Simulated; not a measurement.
Results of a calculation; reference values are marked as such.
Species: Sr2+. Configuration: [Ar] 3d10 4s1.5 4p6 4d0.5 (fractional occupations, a model configuration). Level of theory: Dirac Kohn-Sham, PBE, spin-unpolarised, spherical densities, finite nucleus; open shells are shared between the two j in proportion to 2j + 1; Fermi nuclear charge, rms radius 4.224 fm (a radial shooting solver on a logarithmic mesh with Libxc functionals).

Radial electron density D(r) = 4 pi r^2 rho(r):

```
   r/bohr * D(r) (the largest magnitude, 57.5, reaches the edge; | marks zero)
 0.004899 |        *
 0.005703 |          *
 0.006587 |             *
 0.007607 |                *
 0.008855 |                   *
  0.01023 |                       *
  0.01181 |                           *
  0.01364 |                                *
  0.01588 |                                    *
  0.01834 |                                        *
  0.02118 |                                           *
  0.02446 |                                            *
  0.02848 |                                             *
  0.03289 |                                            *
  0.03798 |                                          *
  0.04386 |                                       *
  0.05106 |                                      *
  0.05897 |                                     *
   0.0681 |                                       *
  0.07928 |                                           *
  0.09156 |                                                *
   0.1057 |                                                    *
   0.1221 |                                                      *
   0.1422 |                                                    *
   0.1642 |                                              *
   0.1896 |                                       *
    0.219 |                                 *
   0.2549 |                               *
   0.2944 |                                 *
     0.34 |                                     *
   0.3958 |                                       *
   0.4572 |                                    *
    0.528 |                              *
   0.6097 |                      *
   0.7098 |              *
   0.8198 |         *
   0.9467 |       *
    1.093 |      *
    1.273 |      *
     1.47 |     *
    1.698 |    *
    1.961 |  *
    2.283 | *
    2.636 |*
    3.044 *
    3.544 *
    4.093 *
    4.727 *
    5.459 *
    6.355 *
     7.34 *
```

D(r) has 3 maxima, at r = 0.0276, 0.122, 0.396 bohr, and minima at 0.0562, 0.253 bohr, inside which lie 2.06, 11.05 electrons.

The calculation behind this took 0.17 s (wall time) on one thread (processor not recorded).
